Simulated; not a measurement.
Isoelectronic series with 8 electrons, all held in the configuration [He] 2s2 2p4, which need not be the ground one along the series. All-electron calculation, scalar-relativistic Kohn-Sham, BLYP, spin-polarised, spherical densities, finite nucleus; open shells are filled with parallel spins first (spin-orbit coupling, left out, can overturn this in heavy ions); Fermi nuclear charge, rms radius of each element as measured or else 0.836 A^(1/3) + 0.57 fm. Program: a radial shooting solver on a logarithmic mesh with Libxc functionals. Total energies (hartree) and orbital eigenvalues (Ry) (* marks an orbital that is empty in some or all of the ions):

| ion | E (hartree) | 3p up* | 3s down* | 3s up* | 2p down | 2p up | 2s down |
|---|---|---|---|---|---|---|---|
| Ru36+ | -3222.96423 | -158.8670 | -164.6856 | -165.2895 | -372.5522 | -375.1101 | -393.0916 |
| Te44+ | -4599.13457 | -235.0524 | -244.0609 | -244.8029 | -547.3490 | -550.4358 | -579.0678 |
| Nd52+ | -6249.9202 | -326.8816 | -340.8021 | -341.6836 | -757.5266 | -761.1510 | -806.5512 |
| Er60+ | -8196.6703 | -434.9060 | -456.3273 | -457.3500 | -1004.361 | -1008.534 | -1079.850 |
| Os68+ | -10467.6081 | -559.7838 | -592.5316 | -593.6973 | -1289.363 | -1294.097 | -1404.788 |
| Po76+ | -13100.1211 | -702.2913 | -751.9619 | -753.2741 | -1614.300 | -1619.610 | -1789.305 |
| U84+ | -16144.2721 | -863.3382 | -938.0852 | -939.5528 | -1981.221 | -1987.126 | -2244.382 |
| Fm92+ | -19672.0538 | -1043.986 | -1155.874 | -1157.519 | -2392.481 | -2399.003 | -2786.117 |
| Hs100+ | -23783.7345 | -1245.476 | -1412.401 | -1414.274 | -2850.793 | -2857.961 | -3437.911 |
| Lv108+ | -28626.7517 | -1469.272 | -1718.114 | -1720.310 | -3359.272 | -3367.122 | -4235.278 |

Cost: 10 timed runs behind this took 0.08 to 0.09 s of wall time each (median 0.08 s), on one thread (processor not recorded).
